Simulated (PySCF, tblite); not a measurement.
Isomers of C5H6NOP. Computed values, GFN2-xTB/tblite, gas phase, harmonic and unscaled. Against measured fundamentals such values can be off by several per cent, at times by over 20. One conformer each.

Electronic energies: PBE0/pcSseg-1 single points on the GFN2-xTB geometries (PySCF, gas phase).

```csv
SMILES,"electronic energy, lowest = 0 (kJ/mol)"
CC(=O)c1cpc[nH]1,0.0
COc1ccncp1,115.8
COc1ccpcn1,82.6
COc1cpccn1,75.0
COc1cnccp1,120.0
```

Question: How do GFN2-xTB zero-point energies change the relative energies?

Answer: 
| SMILES | ZPE (kJ/mol) | of it from modes above 1550 cm⁻¹ | electronic (kJ/mol) | with ZPE, lowest = 0 (kJ/mol) | lowest mode (cm⁻¹) | rings |
| --- | --- | --- | --- | --- | --- | --- |
| CC(=O)c1cpc[nH]1 | 266.9 | 122.4 | 0.0 | 0.0 | 84 | 1 |
| COc1cpccn1 | 265.4 | 108.4 | 75.0 | 73.5 | 103 | 1 |
| COc1ccpcn1 | 265.4 | 108.2 | 82.6 | 81.1 | 97 | 1 |
| COc1ccncp1 | 265.3 | 107.8 | 115.8 | 114.3 | 101 | 1 |
| COc1cnccp1 | 264.9 | 107.5 | 120.0 | 118.1 | 101 | 1 |

The zero-point energies span 2.0 kJ/mol, from `COc1cnccp1` to `CC(=O)c1cpc[nH]1`. The order is unchanged.

Question: And how do the electronic energies of GFN2-xTB itself compare?

Answer: `CC(=O)c1cpc[nH]1` 0.0; `COc1cpccn1` 22.1; `COc1ccpcn1` 28.2; `COc1ccncp1` 44.2; `COc1cnccp1` 49.6 kJ/mol, lowest = 0. Against the energies above, taken from the same isomer `CC(=O)c1cpc[nH]1`, the largest difference is 71.6 kJ/mol.

Question: What do entropy and thermal enthalpy add at 298.15 K and 1 bar (rigid rotor, harmonic oscillator, one conformer each)?

Answer: 
```tsv
SMILES	point group	symmetry number	S (J/(mol K))	H − H(0) (kJ/mol)	ZPE + H − H(0) − TS (kJ/mol)
CC(=O)c1cpc[nH]1	Cs	1	365.8	22.93	180.7
COc1cpccn1	Cs	1	361.4	22.57	180.2
COc1ccpcn1	Cs	1	361.5	22.56	180.1
COc1ccncp1	Cs	1	359.2	22.41	180.6
COc1cnccp1	Cs	1	358.8	22.39	180.3
```

Wall time of the runs with 14 atoms in the input, where recorded: PBE0/pcSseg-1 NMR shielding in PySCF (5 runs), 23 to 75 s each. They ran on one thread of Arm Neoverse N1 or Arm Neoverse V1 (where recorded). Each time covers all that its run computed. Some hosts were shared, so the times are rough.
